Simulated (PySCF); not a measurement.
PySCF job for Cl₃HSi, SMILES Cl[SiH](Cl)Cl (connectivity only; charge and spin as stated), charge -1, multiplicity 2, PBE/def2-TZVPD. The structure is a stationary point at r2SCAN-D4/def2-SVPD. The spin state was assumed, not searched. The isomer is the one that the SMILES or the coordinates give; other isomers of the formula were not compared.

```python
import numpy as np
from pyscf import gto, scf, dft, lo
from pyscf.data import radii
from pyscf.prop.polarizability import uks as pol

mol = gto.M(
    atom='''
    Si    0.13099428    0.35433289    0.00000000
    Cl   -0.02226813   -1.79832851    0.00000000
    Cl   -0.09019488    0.73633265   -2.26591385
    Cl   -0.09019488    0.73633265    2.26591385
    H     1.61126408    0.57561424    0.00000000
    ''',
    basis='def2-TZVPD',
    charge=-1,
    spin=1,
    max_memory=1600,
    verbose=4,
)
mf = dft.UKS(mol, xc='pbe').density_fit(auxbasis='def2-universal-jkfit')
mf.grids.level = 3
mf.conv_tol = 1e-10
mf.max_cycle = 100
mf.kernel()
fine, coarse = mf.grids, dft.Grids(mol).set(level=1).build(with_non0tab=True)
for _ in range(3):  # follow internal instabilities
    mf.grids = coarse
    mo, _, stable, _ = mf.stability(return_status=True, nroots=4)
    mf.grids = fine
    if stable:
        break
    mf.kernel(mf.make_rdm1(mo, mf.mo_occ))
mf.analyze()

# [left out here: the lines that compute and print the populations, bond orders and multipoles]
```

It prints:

```
[...]
spin_pop of  2 Cl 4f+1      0.00002
spin_pop of  2 Cl 4f+2     -0.00000
spin_pop of  2 Cl 4f+3      0.00000
spin_pop of  3 Cl 1s        0.00000
spin_pop of  3 Cl 2s       -0.00000
spin_pop of  3 Cl 3s        0.00630
spin_pop of  3 Cl 4s        0.00032
spin_pop of  3 Cl 5s        0.00126
spin_pop of  3 Cl 6s        0.00077
spin_pop of  3 Cl 2px       0.00000
spin_pop of  3 Cl 2py      -0.00000
spin_pop of  3 Cl 2pz       0.00001
spin_pop of  3 Cl 3px       0.01157
spin_pop of  3 Cl 3py      -0.00098
spin_pop of  3 Cl 3pz       0.12033
spin_pop of  3 Cl 4px       0.00001
spin_pop of  3 Cl 4py      -0.00013
spin_pop of  3 Cl 4pz       0.00161
spin_pop of  3 Cl 5px       0.00001
spin_pop of  3 Cl 5py       0.00000
spin_pop of  3 Cl 5pz      -0.00003
spin_pop of  3 Cl 6px       0.00003
spin_pop of  3 Cl 6py      -0.00000
spin_pop of  3 Cl 6pz       0.00000
spin_pop of  3 Cl 7px       0.00001
spin_pop of  3 Cl 7py      -0.00000
spin_pop of  3 Cl 7pz       0.00001
spin_pop of  3 Cl 3dxy     -0.00001
spin_pop of  3 Cl 3dyz      0.00015
spin_pop of  3 Cl 3dz^2     0.00078
spin_pop of  3 Cl 3dxz      0.00059
spin_pop of  3 Cl 3dx2-y2   -0.00001
spin_pop of  3 Cl 4dxy      0.00001
spin_pop of  3 Cl 4dyz      0.00004
spin_pop of  3 Cl 4dz^2     0.00011
spin_pop of  3 Cl 4dxz      0.00009
spin_pop of  3 Cl 4dx2-y2   -0.00000
spin_pop of  3 Cl 5dxy      0.00002
spin_pop of  3 Cl 5dyz      0.00001
spin_pop of  3 Cl 5dz^2     0.00052
spin_pop of  3 Cl 5dxz      0.00007
spin_pop of  3 Cl 5dx2-y2   -0.00000
spin_pop of  3 Cl 4f-3      0.00000
spin_pop of  3 Cl 4f-2     -0.00000
spin_pop of  3 Cl 4f-1      0.00003
spin_pop of  3 Cl 4f+0      0.00005
spin_pop of  3 Cl 4f+1      0.00002
spin_pop of  3 Cl 4f+2     -0.00000
spin_pop of  3 Cl 4f+3      0.00000
spin_pop of  4 H 1s        0.01733
spin_pop of  4 H 2s       -0.00003
spin_pop of  4 H 3s       -0.00003
spin_pop of  4 H 2px       0.00019
spin_pop of  4 H 2py       0.00003
spin_pop of  4 H 2pz       0.00002
spin_pop of  4 H 3px       0.00001
spin_pop of  4 H 3py       0.00004
spin_pop of  4 H 3pz      -0.00000
 ** Mulliken Spin Density (per atom)  **
spin density of  0 Si =      0.65451
spin density of  1 Cl =      0.04078
spin density of  2 Cl =      0.14357
spin density of  3 Cl =      0.14357
spin density of  4 H =      0.01757
 ** Mulliken pop alpha/beta on meta-lowdin orthogonal AOs **
 ** Mulliken pop       alpha | beta **
pop of  0 Si 1s        0.99999 | 0.99999
pop of  0 Si 2s        0.99980 | 0.99980
pop of  0 Si 3s        0.79980 | 0.53098
pop of  0 Si 4s        0.00571 | 0.00250
pop of  0 Si 5s        0.00077 | 0.00024
pop of  0 Si 6s        0.00041 | 0.00010
pop of  0 Si 2px       0.99991 | 0.99991
pop of  0 Si 2py       0.99989 | 0.99990
pop of  0 Si 2pz       0.99990 | 0.99990
pop of  0 Si 3px       0.59875 | 0.31674
pop of  0 Si 3py       0.34212 | 0.24393
pop of  0 Si 3pz       0.30207 | 0.30442
pop of  0 Si 4px       0.00328 | 0.00290
pop of  0 Si 4py       0.00403 | 0.00371
pop of  0 Si 4pz       0.00345 | 0.00333
pop of  0 Si 5px       0.00028 | 0.00029
pop of  0 Si 5py       0.00017 | 0.00017
pop of  0 Si 5pz       0.00006 | 0.00006
pop of  0 Si 6px       0.00005 | 0.00004
pop of  0 Si 6py       0.00003 | 0.00002
pop of  0 Si 6pz       0.00001 | 0.00001
pop of  0 Si 3dxy      0.00478 | 0.00373
pop of  0 Si 3dyz      0.00650 | 0.00634
pop of  0 Si 3dz^2     0.00905 | 0.00636
pop of  0 Si 3dxz      0.00513 | 0.00481
pop of  0 Si 3dx2-y2    0.00446 | 0.00526
pop of  0 Si 4dxy      0.00015 | 0.00006
pop of  0 Si 4dyz      0.00031 | 0.00026
pop of  0 Si 4dz^2     0.00187 | 0.00193
pop of  0 Si 4dxz      0.00007 | 0.00004
pop of  0 Si 4dx2-y2    0.00071 | 0.00081
pop of  0 Si 5dxy      0.00019 | 0.00010
pop of  0 Si 5dyz      0.00005 | 0.00005
pop of  0 Si 5dz^2     0.00053 | 0.00050
pop of  0 Si 5dxz      0.00006 | 0.00007
pop of  0 Si 5dx2-y2    0.00048 | 0.00042
pop of  0 Si 4f-3      0.00035 | 0.00034
pop of  0 Si 4f-2      0.00002 | 0.00002
pop of  0 Si 4f-1      0.00040 | 0.00055
pop of  0 Si 4f+0      0.00054 | 0.00068
pop of  0 Si 4f+1      0.00035 | 0.00055
pop of  0 Si 4f+2      0.00019 | 0.00020
pop of  0 Si 4f+3      0.00024 | 0.00034
pop of  1 Cl 1s        0.99999 | 0.99999
pop of  1 Cl 2s        0.99982 | 0.99982
pop of  1 Cl 3s        0.94409 | 0.94386
pop of  1 Cl 4s        0.00214 | 0.00121
pop of  1 Cl 5s        0.00080 | 0.00052
pop of  1 Cl 6s        0.00030 | 0.00019
pop of  1 Cl 2px       0.99995 | 0.99995
pop of  1 Cl 2py       0.99994 | 0.99993
pop of  1 Cl 2pz       0.99995 | 0.99995
pop of  1 Cl 3px       0.97938 | 0.96160
pop of  1 Cl 3py       0.79459 | 0.77496
pop of  1 Cl 3pz       0.97269 | 0.97311
pop of  1 Cl 4px       0.00170 | 0.00105
pop of  1 Cl 4py       0.00097 | 0.00064
pop of  1 Cl 4pz       0.00123 | 0.00125
pop of  1 Cl 5px       0.00008 | 0.00007
pop of  1 Cl 5py       0.00017 | 0.00013
pop of  1 Cl 5pz       0.00011 | 0.00012
pop of  1 Cl 6px       0.00014 | 0.00007
pop of  1 Cl 6py       0.00009 | 0.00007
pop of  1 Cl 6pz       0.00006 | 0.00006
pop of  1 Cl 7px       0.00004 | 0.00001
pop of  1 Cl 7py       0.00011 | 0.00010
pop of  1 Cl 7pz       0.00001 | 0.00002
pop of  1 Cl 3dxy      0.00134 | 0.00094
pop of  1 Cl 3dyz      0.00110 | 0.00111
pop of  1 Cl 3dz^2     0.00165 | 0.00132
pop of  1 Cl 3dxz      0.00009 | 0.00010
pop of  1 Cl 3dx2-y2    0.00340 | 0.00311
pop of  1 Cl 4dxy      0.00008 | 0.00007
pop of  1 Cl 4dyz      0.00026 | 0.00025
pop of  1 Cl 4dz^2     0.00017 | 0.00011
pop of  1 Cl 4dxz      0.00008 | 0.00008
pop of  1 Cl 4dx2-y2    0.00015 | 0.00016
pop of  1 Cl 5dxy      0.00018 | 0.00012
pop of  1 Cl 5dyz      0.00018 | 0.00019
pop of  1 Cl 5dz^2     0.00008 | 0.00008
pop of  1 Cl 5dxz      0.00008 | 0.00009
pop of  1 Cl 5dx2-y2    0.00015 | 0.00016
pop of  1 Cl 4f-3      0.00023 | 0.00023
pop of  1 Cl 4f-2      0.00001 | 0.00001
pop of  1 Cl 4f-1      0.00017 | 0.00016
pop of  1 Cl 4f+0      0.00006 | 0.00005
pop of  1 Cl 4f+1      0.00001 | 0.00001
pop of  1 Cl 4f+2      0.00008 | 0.00008
pop of  1 Cl 4f+3      0.00012 | 0.00012
pop of  2 Cl 1s        0.99999 | 0.99999
pop of  2 Cl 2s        0.99982 | 0.99982
pop of  2 Cl 3s        0.96505 | 0.95875
pop of  2 Cl 4s        0.00167 | 0.00135
pop of  2 Cl 5s        0.00185 | 0.00059
pop of  2 Cl 6s        0.00104 | 0.00027
pop of  2 Cl 2px       0.99995 | 0.99995
pop of  2 Cl 2py       0.99995 | 0.99995
pop of  2 Cl 2pz       0.99994 | 0.99993
pop of  2 Cl 3px       0.98362 | 0.97205
pop of  2 Cl 3py       0.96723 | 0.96820
pop of  2 Cl 3pz       0.88114 | 0.76081
pop of  2 Cl 4px       0.00196 | 0.00194
pop of  2 Cl 4py       0.00164 | 0.00177
pop of  2 Cl 4pz       0.00203 | 0.00042
pop of  2 Cl 5px       0.00012 | 0.00011
pop of  2 Cl 5py       0.00013 | 0.00013
pop of  2 Cl 5pz       0.00026 | 0.00029
pop of  2 Cl 6px       0.00008 | 0.00005
pop of  2 Cl 6py       0.00006 | 0.00006
pop of  2 Cl 6pz       0.00008 | 0.00008
pop of  2 Cl 7px       0.00002 | 0.00001
pop of  2 Cl 7py       0.00002 | 0.00002
pop of  2 Cl 7pz       0.00007 | 0.00005
pop of  2 Cl 3dxy      0.00005 | 0.00005
pop of  2 Cl 3dyz      0.00080 | 0.00065
pop of  2 Cl 3dz^2     0.00328 | 0.00250
pop of  2 Cl 3dxz      0.00109 | 0.00050
pop of  2 Cl 3dx2-y2    0.00012 | 0.00013
pop of  2 Cl 4dxy      0.00005 | 0.00004
pop of  2 Cl 4dyz      0.00023 | 0.00019
pop of  2 Cl 4dz^2     0.00023 | 0.00012
pop of  2 Cl 4dxz      0.00019 | 0.00010
pop of  2 Cl 4dx2-y2    0.00005 | 0.00006
pop of  2 Cl 5dxy      0.00006 | 0.00004
pop of  2 Cl 5dyz      0.00015 | 0.00014
pop of  2 Cl 5dz^2     0.00079 | 0.00027
pop of  2 Cl 5dxz      0.00018 | 0.00010
pop of  2 Cl 5dx2-y2    0.00004 | 0.00004
pop of  2 Cl 4f-3      0.00000 | 0.00000
pop of  2 Cl 4f-2      0.00001 | 0.00001
pop of  2 Cl 4f-1      0.00010 | 0.00007
pop of  2 Cl 4f+0      0.00020 | 0.00015
pop of  2 Cl 4f+1      0.00008 | 0.00005
pop of  2 Cl 4f+2      0.00001 | 0.00001
pop of  2 Cl 4f+3      0.00000 | 0.00000
pop of  3 Cl 1s        0.99999 | 0.99999
pop of  3 Cl 2s        0.99982 | 0.99982
pop of  3 Cl 3s        0.96505 | 0.95875
pop of  3 Cl 4s        0.00167 | 0.00135
pop of  3 Cl 5s        0.00185 | 0.00059
pop of  3 Cl 6s        0.00104 | 0.00027
pop of  3 Cl 2px       0.99995 | 0.99995
pop of  3 Cl 2py       0.99995 | 0.99995
pop of  3 Cl 2pz       0.99994 | 0.99993
pop of  3 Cl 3px       0.98362 | 0.97205
pop of  3 Cl 3py       0.96723 | 0.96820
pop of  3 Cl 3pz       0.88114 | 0.76081
pop of  3 Cl 4px       0.00196 | 0.00194
pop of  3 Cl 4py       0.00164 | 0.00177
pop of  3 Cl 4pz       0.00203 | 0.00042
pop of  3 Cl 5px       0.00012 | 0.00011
pop of  3 Cl 5py       0.00013 | 0.00013
pop of  3 Cl 5pz       0.00026 | 0.00029
pop of  3 Cl 6px       0.00008 | 0.00005
pop of  3 Cl 6py       0.00006 | 0.00006
pop of  3 Cl 6pz       0.00008 | 0.00008
pop of  3 Cl 7px       0.00002 | 0.00001
pop of  3 Cl 7py       0.00002 | 0.00002
pop of  3 Cl 7pz       0.00007 | 0.00005
pop of  3 Cl 3dxy      0.00005 | 0.00005
pop of  3 Cl 3dyz      0.00080 | 0.00065
pop of  3 Cl 3dz^2     0.00328 | 0.00250
pop of  3 Cl 3dxz      0.00109 | 0.00050
pop of  3 Cl 3dx2-y2    0.00012 | 0.00013
pop of  3 Cl 4dxy      0.00005 | 0.00004
pop of  3 Cl 4dyz      0.00023 | 0.00019
pop of  3 Cl 4dz^2     0.00023 | 0.00012
pop of  3 Cl 4dxz      0.00019 | 0.00010
pop of  3 Cl 4dx2-y2    0.00005 | 0.00006
pop of  3 Cl 5dxy      0.00006 | 0.00004
pop of  3 Cl 5dyz      0.00015 | 0.00014
pop of  3 Cl 5dz^2     0.00079 | 0.00027
pop of  3 Cl 5dxz      0.00018 | 0.00010
pop of  3 Cl 5dx2-y2    0.00004 | 0.00004
pop of  3 Cl 4f-3      0.00000 | 0.00000
pop of  3 Cl 4f-2      0.00001 | 0.00001
pop of  3 Cl 4f-1      0.00010 | 0.00007
pop of  3 Cl 4f+0      0.00020 | 0.00015
pop of  3 Cl 4f+1      0.00008 | 0.00005
pop of  3 Cl 4f+2      0.00001 | 0.00001
pop of  3 Cl 4f+3      0.00000 | 0.00000
pop of  4 H 1s        0.55825 | 0.54092
pop of  4 H 2s        0.00142 | 0.00144
pop of  4 H 3s        0.00059 | 0.00062
pop of  4 H 2px       0.00140 | 0.00121
pop of  4 H 2py       0.00038 | 0.00034
pop of  4 H 2pz       0.00063 | 0.00061
pop of  4 H 3px       0.00081 | 0.00080
pop of  4 H 3py       0.00034 | 0.00031
pop of  4 H 3pz       0.00048 | 0.00048
In total            34.00000 | 33.00000
 [note: PySCF takes these on meta-Lowdin orbitals]
 ** Mulliken atomic charges   ( Nelec_alpha | Nelec_beta ) **
charge of  0Si =      0.46074  (     7.09688      6.44237 )
charge of  1Cl =     -0.37521  (     8.70799      8.66722 )
charge of  2Cl =     -0.48725  (     8.81541      8.67184 )
charge of  3Cl =     -0.48725  (     8.81541      8.67184 )
charge of  4H =     -0.11103  (     0.56430      0.54673 )

WARN: System has nonzero charge -1; the dipole moment is origin-dependent.
Location of origin: [0. 0. 0.]

Dipole moment(X, Y, Z, Debye):  0.25927, -0.62053, -0.00000
Mulliken charges [ 0.3017 -0.3463 -0.446  -0.446  -0.0633] spin [0.6577 0.0406 0.1223 0.1223 0.0571]
lowdin charges [-0.4436 -0.0288 -0.1953 -0.1953 -0.137 ] spin [0.4786 0.079  0.1979 0.1979 0.0465]
meta_lowdin charges [ 0.4607 -0.3752 -0.4872 -0.4872 -0.111 ] spin [0.6545 0.0408 0.1436 0.1436 0.0176]
bond order Si1-Cl2: Mayer 0.955, Wiberg (Lowdin) 1.903
bond order Si1-Cl3: Mayer 0.779, Wiberg (Lowdin) 1.716
bond order Cl2-Cl3: Mayer 0.030, Wiberg (Lowdin) 0.296
bond order Si1-Cl4: Mayer 0.779, Wiberg (Lowdin) 1.716
bond order Cl2-Cl4: Mayer 0.030, Wiberg (Lowdin) 0.296
bond order Cl3-Cl4: Mayer 0.025, Wiberg (Lowdin) 0.123
bond order Si1-H5: Mayer 0.969, Wiberg (Lowdin) 0.906
bond order Cl2-H5: Mayer 0.045, Wiberg (Lowdin) 0.168
bond order Cl3-H5: Mayer 0.042, Wiberg (Lowdin) 0.190
bond order Cl4-H5: Mayer 0.042, Wiberg (Lowdin) 0.190
dipole / D [ 0.2593 -0.6205 -0.    ] traceless quadrupole (Buckingham) / D A [[ 13.8953   0.5671   0.    ]
 [  0.5671   4.8055  -0.    ]
 [  0.      -0.     -18.7008]]
ESP charges [ 0.2442 -0.2763 -0.4619 -0.4619 -0.0442]
Isotropic polarizability 103.493164767
Polarizability anisotropy 55.8502560233
```

Self-consistency was reached.
